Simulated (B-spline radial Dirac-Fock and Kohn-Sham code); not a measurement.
These are calculated numbers from an atomic code on a B-spline grid; the model is relaxed Dirac-Fock hole states (ΔSCF) with Breit and QED corrections and a finite nucleus. Free atoms and ions in their tabulated ground configurations, energies from the vacuum level.

Question: Order these levels by binding energy, lowest first.
A. Bh²⁺ 2p3/2
B. Kr⁶⁺ 1s
C. Db 2s
D. Pu³⁺ 2s
E. Ac⁺ 2s
F. Hs⁷⁺ 2p3/2

Answer: B (14428.3 eV), E (19867.6 eV), D (23146.4 eV), A (24476.5 eV), F (25089.8 eV), C (31890.7 eV).

Question: Order these levels by binding energy, lowest first.
A. Sn⁴⁺ 4d3/2
B. Am⁶⁺ 5f
C. Se⁺ 3d3/2
D. Cu²⁺ 3d
E. Bi⁴⁺ 6s
F. Nb²⁺ 4s

Answer: D (35.84 eV), E (54.18 eV), C (74.50 eV), A (76.15 eV), B (84.95 eV), F (88.06 eV).

Question: Order these levels by binding energy, lowest first.
A. Pu 4s
B. Cm²⁺ 4s
C. Cu³⁺ 2p1/2
D. Re³⁺ 3d3/2
E. Pa⁺ 4d3/2
F. Gd⁺ 3d3/2

Answer: E (764.8 eV), C (1013.5 eV), F (1236.0 eV), A (1569.2 eV), B (1709.0 eV), D (1992.5 eV).

Question: Order these levels by binding energy, lowest first.
A. Cr⁺ 2s
B. Ta⁴⁺ 4s
C. Ru⁵⁺ 3p1/2
D. Pm³⁺ 3d5/2
E. Fm⁷⁺ 4d5/2
F. Lr 4d3/2

Answer: C (571.7 eV), B (624.1 eV), A (712.5 eV), D (1068.7 eV), E (1129.7 eV), F (1202.5 eV).
